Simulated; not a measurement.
Nudged elastic band run: CH3AlFN

input.yaml

```yaml
crystal:
  periodic: [false, false, false]
  atoms:
    - { symbol: "N", position_ang: [-0.897301, 1.450524, 0.296284] }
    - { symbol: C, position_ang: [0.094216, 0.703668, 0.604304] }
    - { symbol: Al, position_ang: [0.500633, -0.997225, -0.317229] }
    - { symbol: F, position_ang: [-0.598491, -1.329249, -1.528682] }
    - { symbol: H, position_ang: [-1.434186, 1.042046, -0.481128] }
    - { symbol: H, position_ang: [0.721465, 1.081055, 1.437532] }
    - { symbol: H, position_ang: [1.674865, -2.018919, -0.056881] }
basis:
  gaussian: { orbitals: def2-SVP }
hamiltonian:
  xc: pbe0
neb:
  order_check: false
  images: 5
  f_tol: 0.05
  max_iterations: 60
  final_atoms:
    - { symbol: "N", position_ang: [-0.89657648, 1.46221371, 0.27819692] }
    - { symbol: C, position_ang: [0.07705152, 0.69837055, 0.60267104] }
    - { symbol: Al, position_ang: [0.43498902, -0.98608469, -0.35936864] }
    - { symbol: F, position_ang: [1.69268049, -1.99227758, 0.0605506] }
    - { symbol: H, position_ang: [-1.42513403, 1.07326876, -0.51715376] }
    - { symbol: H, position_ang: [0.69006556, 1.05610707, 1.45286188] }
    - { symbol: H, position_ang: [-0.51187508, -1.37969783, -1.56355804] }
  initial_path:
    images:
      - { positions_ang: [[-0.897301, 1.450524, 0.296284], [0.094216, 0.703668, 0.604304], [0.500633, -0.997225, -0.317229], [-0.598491, -1.329249, -1.528682], [-1.434186, 1.042046, -0.481128], [0.721465, 1.081055, 1.437532], [1.674865, -2.018919, -0.056881]] }
      - { positions_ang: [[-0.91196894, 1.37649918, 0.41582255], [0.12167628, 0.74588732, 0.5342156], [0.48058575, -0.97306428, -0.36896366], [-0.21658839, -1.2553232, -1.74796649], [-1.57035395, 0.92424357, -0.17643807], [0.82568698, 1.20737755, 1.17074532], [1.33216327, -2.09372012, 0.12678475]] }
      - { positions_ang: [[-0.92663688, 1.30247435, 0.53536109], [0.14913657, 0.78810663, 0.4641272], [0.4605385, -0.94890356, -0.42069832], [0.16531422, -1.1813974, -1.96725098], [-1.70652191, 0.80644113, 0.12825186], [0.92990895, 1.33370009, 0.90395865], [0.98946155, -2.16852125, 0.3104505]] }
      - { positions_ang: [[-0.94130481, 1.22844953, 0.65489964], [0.17659685, 0.83032595, 0.3940388], [0.44049125, -0.92474284, -0.47243298], [0.54721683, -1.10747161, -2.18653547], [-1.84268986, 0.6886387, 0.43294179], [1.03413093, 1.46002264, 0.63717197], [0.64675982, -2.24332237, 0.49411625]] }
      - { positions_ang: [[-0.92639537, 1.30637092, 0.52933207], [0.14341507, 0.78634082, 0.46358288], [0.43865717, -0.94519012, -0.43474487], [0.92903805, -1.40240693, -1.43750678], [-1.70350458, 0.81684872, 0.11624327], [0.91944247, 1.32538412, 0.90906861], [0.26054819, -1.95544752, -0.19177518]] }
      - { positions_ang: [[-0.91148592, 1.38429232, 0.4037645], [0.1102333, 0.74235569, 0.53312696], [0.4368231, -0.96563741, -0.39705675], [1.31085927, -1.69734226, -0.68847809], [-1.56431931, 0.94505874, -0.20045525], [0.80475402, 1.19074559, 1.18096524], [-0.12566345, -1.66757268, -0.87766661]] }
      - { positions_ang: [[-0.89657648, 1.46221371, 0.27819692], [0.07705152, 0.69837055, 0.60267104], [0.43498902, -0.98608469, -0.35936864], [1.69268049, -1.99227758, 0.0605506], [-1.42513403, 1.07326876, -0.51715376], [0.69006556, 1.05610707, 1.45286188], [-0.51187508, -1.37969783, -1.56355804]] }
```

Launched with:

```bash
$ dft run input.yaml --threads 1 --pin off --max-ram 2048MiB --backend cpu --events-out ev --progress --plain --runs-dir out
```

Output, in part (warnings, iteration lines, the closing report on the highest movable image, with atoms numbered from 0):

```
NEB end point (image 0): max|allowed force component| = 1.919e-3 eV/Å (the criterion of neb.relax_end_points is 1.000e-2)
NEB end point (image 6): max|allowed force component| = 7.816e-3 eV/Å (the criterion of neb.relax_end_points is 1.000e-2)
NEB iter   1: max|band force component| = 5.400e1 eV/Å  barrier→ = 16.8659 eV  barrier← = 16.8657 eV  Δτ_max = 0.1994 Å  (172 SCF iters)
NEB iter   2: max|band force component| = 1.507e1 eV/Å  barrier→ = 4.3306 eV  barrier← = 4.3304 eV  Δτ_max = 0.1878 Å  (160 SCF iters)
NEB iter   3: max|band force component| = 8.458e0 eV/Å  barrier→ = 1.9866 eV  barrier← = 1.9865 eV  Δτ_max = 0.1926 Å  (158 SCF iters)
NEB iter   4: max|band force component| = 2.842e0 eV/Å  barrier→ = 0.7268 eV  barrier← = 0.7267 eV  Δτ_max = 0.1956 Å  (147 SCF iters)
NEB iter   5: max|band force component| = 6.651e-1 eV/Å  barrier→ = 0.2478 eV  barrier← = 0.2477 eV  Δτ_max = 0.1072 Å  (156 SCF iters)
NEB iter   6: max|band force component| = 3.125e-1 eV/Å  barrier→ = 0.1457 eV  barrier← = 0.1456 eV  CI = image 3  Δτ_max = 0.0544 Å  (152 SCF iters)
NEB iter   7: max|band force component| = 2.002e-1 eV/Å  barrier→ = 0.1436 eV  barrier← = 0.1435 eV  CI = image 3  Δτ_max = 0.0538 Å  (150 SCF iters)
NEB iter   8: max|band force component| = 1.314e-1 eV/Å  barrier→ = 0.1432 eV  barrier← = 0.1431 eV  CI = image 3  Δτ_max = 0.0349 Å  (149 SCF iters)
NEB iter   9: max|band force component| = 7.250e-2 eV/Å  barrier→ = 0.1430 eV  barrier← = 0.1429 eV  CI = image 3  Δτ_max = 0.0253 Å  (143 SCF iters)
NEB iter  10: max|band force component| = 4.264e-2 eV/Å  barrier→ = 0.1430 eV  barrier← = 0.1429 eV  CI = image 3  Δτ_max = 0.0000 Å  (269 SCF iters)
Total energy: -11875.32887711 eV, -436.4102868467 hartree
Atom 0 at    -0.993528     1.333996     0.662930 Å, force    -0.009078    -0.001051    -0.001486 eV/Å
Atom 1 at     0.137157     0.810562     0.372357 Å, force     0.008224    -0.001475    -0.000540 eV/Å
Atom 2 at     0.485727    -0.975065    -0.422234 Å, force    -0.010168    -0.002584     0.003090 eV/Å
Atom 3 at     0.514917    -1.090893    -2.085277 Å, force     0.003048     0.001186    -0.002432 eV/Å
Atom 4 at    -1.776386     0.712747     0.420738 Å, force     0.006681     0.000422     0.001757 eV/Å
Atom 5 at     1.004386     1.459083     0.621559 Å, force    -0.000235     0.000510    -0.000094 eV/Å
Atom 6 at     0.688928    -2.318530     0.384127 Å, force     0.001529     0.002991    -0.000294 eV/Å
Dipole moment:     0.091995    -0.242372     0.149332 e Å
```

It converged. A vibrational analysis at the climbing image gives one clearly imaginary mode, 104i cm⁻¹: a first-order saddle point.

Final band (atoms are numbered from 1 in the order of the input):

```csv
image,path coordinate (Å),energy (kJ/mol),dihedral N1–C2–Al3–F4 (°)
0,0.00,0.0,0
1,0.77,4.1,29
2,1.53,10.9,59
3,2.30,13.8,89
4,3.08,10.6,117
5,3.87,3.8,147
6,4.65,0.0,-180
```

Time of the run: 110 s on 1 thread of Intel(R) Xeon(R) Platinum 8375C CPU @ 2.90GHz (Ice Lake) (shared host), peak memory 0.15 GiB.
